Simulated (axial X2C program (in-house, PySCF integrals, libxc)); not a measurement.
**Excited states of RgO⁺ by EOM-EE-CCSD**

Computed with an in-house all-electron X2C program for linear molecules (integrals from PySCF): two-component X2C with atomic mean-field Coulomb and Gaunt terms, Gaussian nuclei, basis Rg dyall-acv3z, O dyall-av3z with contracted cores.

R = 1.710 Å (near the PBE0 minimum at charge 1 of the determinant lowest at the starting distance; the state shown can have its own minimum elsewhere).

Hartree–Fock spinors of RgO⁺ (one of each Kramers pair; a window near the gap, which can cut inner shells):

| ω | occupied | ε (eV) | character |
| --- | --- | --- | --- |
| 1/2 | yes | -25.73 | 64% O p, 25% Rg d, 4% O s |
| 3/2 | yes | -24.89 | 87% Rg d, 10% O p |
| 1/2 | yes | -22.09 | 40% Rg d, 35% O p, 16% Rg s |
| 3/2 | yes | -21.94 | 61% Rg d, 34% O p |
| 5/2 | yes | -20.89 | 99% Rg d |
| 1/2 | yes | -20.19 | 37% Rg s, 33% Rg d, 17% O p |
| 3/2 | no | -8.29 | 43% Rg d, 39% O p, 9% Rg p |
| 1/2 | no | -7.40 | 39% Rg p, 29% Rg d, 14% O p |
| 1/2 | no | -4.33 | 69% Rg p, 13% O p, 6% Rg d |
| 3/2 | no | -3.13 | 74% Rg p, 15% O p, 6% Rg d |
| 1/2 | no | -2.44 | 81% Rg s, 7% Rg p, 4% O p |
| 1/2 | no | -2.22 | 81% Rg p, 6% Rg s, 4% O p |

Vertical excitation energies from the closed-shell determinant state of RgO⁺:

| Ω | excitation (eV) | cm⁻¹ | hole of the leading pair | particle of the leading pair | weight of the pair (for Ω = 0 its time-reversed partner can hold as much again) | singles weight |
| --- | --- | --- | --- | --- | --- | --- |
| 1 | 0.568 | 4583 | 49% O pπ, 28% Rg dπ, 7% Rg pπ | 44% O pπ, 41% Rg dπ | 0.94 | 0.95 |
| 2 | 1.296 | 10451 | 45% O pπ, 30% Rg dπ, 6% Rg pπ | 43% O pπ, 41% Rg dπ | 0.93 | 0.94 |
| 1 | 2.114 | 17047 | 99% Rg dδ | 42% O pπ, 41% Rg dπ | 0.88 | 0.92 |
| 0⁻ | 2.621 | 21138 | 38% O pπ, 37% Rg dπ, 6% Rg sσ | 27% Rg dσ, 27% Rg pσ, 14% O pσ | 0.42 | 0.94 |
| 0⁺ | 3.044 | 24555 | 40% O pπ, 37% Rg dπ, 6% Rg pπ | 28% Rg dσ, 26% Rg pσ, 15% O pσ | 0.44 | 0.93 |
| 1 | 3.109 | 25077 | 38% O pπ, 34% Rg dπ, 9% Rg sσ | 27% Rg pσ, 26% Rg dσ, 14% O pσ | 0.89 | 0.93 |
| 2 | 3.404 | 27457 | 47% Rg sσ, 27% Rg dσ, 13% O pσ | 42% O pπ, 41% Rg dπ | 0.90 | 0.93 |
| 1 | 3.469 | 27978 | 47% Rg sσ, 29% Rg dσ, 11% O pσ | 42% O pπ, 41% Rg dπ | 0.91 | 0.93 |
| 3 | 3.497 | 28203 | 52% Rg dδ, 28% O pπ, 15% Rg dπ | 43% O pπ, 41% Rg dπ | 0.84 | 0.95 |
| 0⁻ | 3.532 | 28490 | 53% Rg dδ, 27% O pπ, 15% Rg dπ | 43% O pπ, 41% Rg dπ | 0.41 | 0.96 |

This point took 92 s on 1 thread of Arm Neoverse V1, on a shared host.

Reference electrons by ω block (each with its −ω partner): 1/2: 32, 3/2: 17, 5/2: 8, 7/2: 2. 16 electrons of RgO⁺ correlated (inner shells frozen), 88 natural virtual spinors (a truncated set); levels can be off by some tenths of an eV. Roots sought by Ω: (0: 5, 1: 4, 2: 3, 3: 1); rows need 60 % singles weight and stop where some Ω has no more roots. Missing are any skipped roots, higher Ω and states of a further excitation; these come out far too high here and may in truth be low or lowest. T1 of the reference 0.031 (Lee–Taylor). Number of frozen shells: Rg 6 s, 5 p, 3 d, 2 f; O 1 s. Large amplitudes in the reference (orbital relaxation or multireference character) lower the reliability.
